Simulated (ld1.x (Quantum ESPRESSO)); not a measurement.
## What the settings do to the TM semilocal potential of Cm (Z = 96)

Base potential:

curium, norm-conserving Troullier–Martins (semilocal form), made with ld1.x (Quantum ESPRESSO) 7.5 (LDA (PZ), scalar-relativistic). Core [Rn], reference 5f7 6d1 7s2 7p0. Waves: 7s (bound): rc 3.45 bohr; 7p (bound, empty): rc 3.85 bohr; 6d (bound): rc 2.65 bohr; 5f (bound): rc 1.10 bohr. Local part: the f channel. Core correction: none.

All-electron outer shells of the reference configuration (LDA (PZ), scalar-relativistic, ld1.x):

```
shell  level (eV)  outermost node (bohr)  outermost maximum (bohr)
   6s      -56.28                   0.71                      1.23
   6p      -26.10                   0.82                      1.49
   5f       -6.92                   0.40                      0.91
   7s       -4.71                   1.60                      3.23
   6d       -2.18                   0.98                      2.25
   7p       -1.18                   2.06                      4.76
```

Cutoffs, loose and tight: the cutoffs (Ry, on a coarse ladder) from which the occupation-weighted sum of valence levels, in a spherical-Bessel basis at the reference potential, stays within 10 and 1 mRy of its value at 400 Ry. They do not see the model core or the augmentation charge, which bear on the density cutoff. Test errors are all-electron minus pseudo excitation energies from the reference, over the configurations 5f7 6d1 7s1 7p0; 5f7 6d1 7s0 7p0; 5f7 6d0 7s0 7p0; 5f7 6d1 7s0 7p1; 5f7 6d0 7s2 7p0; 5f7 6d0 7s2 7p1; 5f7 6d2 7s1 7p0 (two spin-polarised tests are not counted in the largest error). A dash means not determined; rows that change the core or the reference have their own tests.

Cutoffs are not given where the Bessel-basis levels miss the radial ones by over 6 mRy, ghosts where they miss by over 20 mRy; a channel whose overlap is not positive is not tested.

In the semilocal form every listed channel keeps its own potential, so the choice of the local channel does not act on these tests. It acts once the file is put into the separable form.

A semilocal file is local in each channel, so a ghost entry of none says nothing of the separable form that plane-wave codes build from it.

| change | outcome | cutoff, loose | cutoff, tight | bound ghosts | largest test error (meV) |
| --- | --- | --- | --- | --- | --- |
| base | generated | 160 Ry | 200 Ry | none | +345 |
| local potential the d channel | generated | 160 Ry | 200 Ry | none | +345 |
| wave 6d (bound): rc 2.65 bohr becomes 6d (bound): rc 2.38 bohr | generated | 160 Ry | 200 Ry | none | +346 |
| wave 7s (bound): rc 3.45 bohr becomes 7s (bound): rc 4.48 bohr | generated | 160 Ry | 200 Ry | none | +121 |
| wave 7p (bound): rc 3.85 bohr becomes 7p (bound): rc 3.38 bohr | generated | 160 Ry | 200 Ry | none | +345 |

Q: What comes out with this change to the base: type ultrasoft, which also changes the form from semilocal to separable; waves now 7s (bound): rcut 3.00, rcutus 3.45 bohr; 7s channel at 1 Ry: rcut 3.00, rcutus 3.45 bohr; 7p (bound): rcut 3.35, rcutus 3.85 bohr; 7p channel at 5.1 Ry: rcut 3.35, rcutus 3.85 bohr; 6d (bound): rcut 2.30, rcutus 2.65 bohr; 6d channel at 2.35 Ry: rcut 2.30, rcutus 2.65 bohr; 5f (bound): rcut 0.95, rcutus 1.10 bohr; 5f channel at 0.05 Ry: rcut 0.95, rcutus 1.10 bohr; local potential all-electron potential smoothed inside 2.95 bohr (lloc = -1); augmentation built from norm-conserving waves at rcut, not smoothed further?

A: outcome: generated; bound ghosts: not determined; largest test error (meV): test run stopped at test 1 of 9 (negative rho).

Q: What comes out with this change to the base: reference 5f7 6d1 7s1.5 7p0.5?

A: outcome: generated; cutoff, loose: 160 Ry; cutoff, tight: 200 Ry; bound ghosts: none; largest test error (meV): -330.

Timing: 7 timed runs behind this took 1.7 to 4.5 s of wall time each (median 3.2 s), on one thread (processor not recorded).
